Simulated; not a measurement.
Two structures of CH8OSi2, singlet, reached by relaxing down either side of one saddle point (PBE0-D4/def2-TZVP). Energies are electronic, without zero-point energy. Program: an electronic-structure code. Basis: def2-TZVPP and def2-QZVPP. Cores are frozen in the correlated methods. Extrapolation: Hartree–Fock as exp(−7.88 √X), correlation as X^−2.97. First:

Si1  (1.539, -0.954, 0.237)
C2  (1.539, 0.945, -0.035)
H3  (-0.422, -1.809, -1.143)
O4  (-0.392, -1.177, -0.422)
Si5  (-1.738, -0.212, -0.086)
H6  (0.990, -0.908, 1.662)
H7  (2.429, 1.318, 0.488)
H8  (0.688, 1.500, 0.374)
H9  (1.661, 1.211, -1.088)
H10  (-1.746, 0.969, -0.977)
H11  (-1.609, 0.165, 1.333)
H12  (-2.937, -1.048, -0.344)
(Å)

Second:

```json
{"atom": "Si1", "x (Å)": "0.8062", "y (Å)": "-0.4791", "z (Å)": "-0.0948"}
{"atom": "C2", "x (Å)": "1.9682", "y (Å)": "0.8818", "z (Å)": "0.3972"}
{"atom": "H3", "x (Å)": "1.0738", "y (Å)": "-0.9205", "z (Å)": "-1.4920"}
{"atom": "O4", "x (Å)": "-0.7352", "y (Å)": "0.0713", "z (Å)": "0.0070"}
{"atom": "Si5", "x (Å)": "-2.3133", "y (Å)": "-0.2727", "z (Å)": "-0.2273"}
{"atom": "H6", "x (Å)": "0.9636", "y (Å)": "-1.6561", "z (Å)": "0.8041"}
{"atom": "H7", "x (Å)": "3.0043", "y (Å)": "0.5372", "z (Å)": "0.3386"}
{"atom": "H8", "x (Å)": "1.7741", "y (Å)": "1.2064", "z (Å)": "1.4220"}
{"atom": "H9", "x (Å)": "1.8579", "y (Å)": "1.7449", "z (Å)": "-0.2633"}
{"atom": "H10", "x (Å)": "-2.5554", "y (Å)": "-0.6539", "z (Å)": "-1.6442"}
{"atom": "H11", "x (Å)": "-3.1080", "y (Å)": "0.9361", "z (Å)": "0.1013"}
{"atom": "H12", "x (Å)": "-2.7363", "y (Å)": "-1.3952", "z (Å)": "0.6515"}
```

(1) Which bonds change from the first to the second?

(2) Give the saddle point's structure and its height above each. (Judge from chemistry; the value comes from the calculation.)

No T1 diagnostic of these runs exceeds 0.014. The restricted Hartree–Fock reference is unstable towards an unrestricted one at one or more of these structures.

Answers

(1) CH₄Si ([CH3][SiH]) + SiH₄O ([OH][SiH3]) → CH₈OSi₂ ([CH3][SiH2][O][SiH3]); bonds formed: Si1–H3; dative contacts that become bonds: Si1–O4; bonds broken: H3–O4.

(2) By the calculation: 17.57 kcal/mol above the first and 87.35 kcal/mol above the second (CCSD(T) at an estimated basis limit (MP2 extrapolated from triple and quadruple zeta, plus CCSD(T) − MP2 in triple zeta)).
Si1  (1.311, -0.910, 0.015)
C2  (1.519, 0.957, 0.127)
H3  (0.090, -1.636, -0.856)
O4  (-0.590, -1.177, 0.022)
Si5  (-1.903, -0.179, -0.237)
H6  (1.661, -1.393, 1.394)
H7  (2.584, 1.183, 0.242)
H8  (1.004, 1.367, 1.001)
H9  (1.168, 1.469, -0.771)
H10  (-1.704, 0.593, -1.491)
H11  (-2.026, 0.751, 0.910)
H12  (-3.114, -1.025, -0.357)
(Å)

Losses and insertions of silylenes and their heavier kin drive the gas-phase chemistry of silicon and germanium vapour deposition.

Labels in which every atom is bracketed show which atoms are joined, not bond orders.

For scale, one of the runs: CCSD(T)/def2-TZVPP, 258 basis functions, launched by `dft run in.yaml --threads 4 --pin off --events-out ev --progress --plain --max-ram 9574MiB`. Hardware: 4 CPU threads of an AMD EPYC, shared host. Wall time 4.4 min; peak host memory 5.6 GiB.
